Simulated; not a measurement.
Reactions of `CB[SiH2]CC`.

Gas-phase electronic energies from the program, PBE0-D4/def2-TZVP geometries. CBS: MP2 limit from def2 TZ/QZ plus the TZ coupled-cluster correction, frozen cores. This one scheme is used for every species. Functionals use def2-TZVPP. def2 core potentials past Kr. For Sn outer-core shells are correlated without core-valence functions, which leaves a few kJ/mol of doubt a bond. Each species was taken in one conformer, which may not be the lowest.

| reaction | CCSD(T)/CBS(def2) (kcal/mol) |
| --- | --- |
| `CB[SiH2]CC` + `CCBS` → `CCBSC` + `CB[SiH2]C` | -0.7 |
| `CB[SiH2]CC` + `BS[SiH3]` → `BS[SiH2]BC` + `CC[SiH3]` | -1.9 |
| `CB[SiH2]CC` + `O[SiH2][SiH3]` → `CBO[SiH2][SiH3]` + `CC[SiH3]` | ? |
| `CB[SiH2]CC` + H–F → `CC[SiH2]F` + `BC` | -37.1 |
| `CB[SiH2]CC` + `CS(=O)(=O)O` → `CB[SiH2]O` + `CCS(C)(=O)=O` | -21.2 |
| `CB[SiH2]CC` + `BOC` → `CBBOC` + `CC[SiH3]` | ? |
| `CB[SiH2]CC` + `[SH][SnH3]` → `CC[S][SnH3]` + `CB[SiH3]` | 8.9 |
| `CB[SiH2]CC` + H₂ → `CC[SiH3]` + `BC` | -9.4 |

(1) Fill in the missing values. (An estimate is asked.)

Largest T1 diagnostic: 0.015, for `CS(=O)(=O)O`.

Results:

(1) The program gave: `CB[SiH2]CC` + `O[SiH2][SiH3]` → `CBO[SiH2][SiH3]` + `CC[SiH3]`: -39.4 kcal/mol; `CB[SiH2]CC` + `BOC` → `CBBOC` + `CC[SiH3]`: +1.8 kcal/mol.

Wall times of runs on species here: PBE0-D4/def2-TZVP vibrational analysis (15 runs), 0.15 s to 4.3 min each. They ran on 2 to 4 threads of various AMD EPYC and Arm Neoverse processors (where recorded), plus one NVIDIA H100 GPU for one of the runs. Some shared hosts and GPUs; development build.
